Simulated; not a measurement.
Species: the fermium ion Fm2.75+. Configuration: [Hg] 5f(up 6, down 6) 6p(up 2.75, down 2.5) (fractional occupations, a model configuration). Calculated with a radial shooting solver on a logarithmic mesh with Libxc functionals: scalar-relativistic Kohn-Sham, PBE, spin-polarised, spherical densities, point nucleus.

Radial electron density D(r) = 4 pi r^2 rho(r):

| r (bohr) | D(r) (e/bohr) | spin D(r) |
|---|---|---|
| 0.0007774 | 26.32 | -0.00000807 |
| 0.001037 | 36.95 | -0.00000997 |
| 0.001394 | 51.39 | -0.0000104 |
| 0.001859 | 69.14 | -0.00000585 |
| 0.0025 | 90.68 | 0.0000132 |
| 0.003361 | 113.7 | 0.0000681 |
| 0.004483 | 133.8 | 0.000201 |
| 0.006027 | 146.9 | 0.000515 |
| 0.008038 | 148.0 | 0.00115 |
| 0.01081 | 138.1 | 0.00239 |
| 0.01441 | 128.9 | 0.00432 |
| 0.01938 | 138.3 | 0.00669 |
| 0.02585 | 170.9 | 0.00787 |
| 0.03475 | 200.3 | 0.00558 |
| 0.04635 | 189.4 | 0.000757 |
| 0.06232 | 160.8 | 0.00127 |
| 0.08311 | 176.5 | 0.0109 |
| 0.1117 | 195.9 | 0.0101 |
| 0.1502 | 147.7 | -0.00357 |
| 0.2004 | 130.0 | 0.0134 |
| 0.2694 | 145.9 | 0.0179 |
| 0.3593 | 92.80 | 0.00112 |
| 0.4831 | 53.07 | 0.0501 |
| 0.6443 | 50.45 | 0.0118 |
| 0.8663 | 34.14 | 0.00992 |
| 1.155 | 19.63 | 0.181 |
| 1.553 | 10.14 | 0.219 |
| 2.072 | 3.538 | 0.0981 |
| 2.786 | 0.6370 | 0.0171 |
| 3.715 | 0.05683 | 0.00115 |
| 4.995 | 0.001840 | 0.0000150 |

D(r) has 5 maxima, at r = 0.00713, 0.0373, 0.106, 0.255, 0.567 bohr, and minima at 0.0150, 0.0659, 0.184, 0.532 bohr, inside which lie 1.81, 10.69, 30.18, 63.92 electrons.

Run time: the calculation behind this took 0.51 s (wall time) on one thread (processor not recorded).
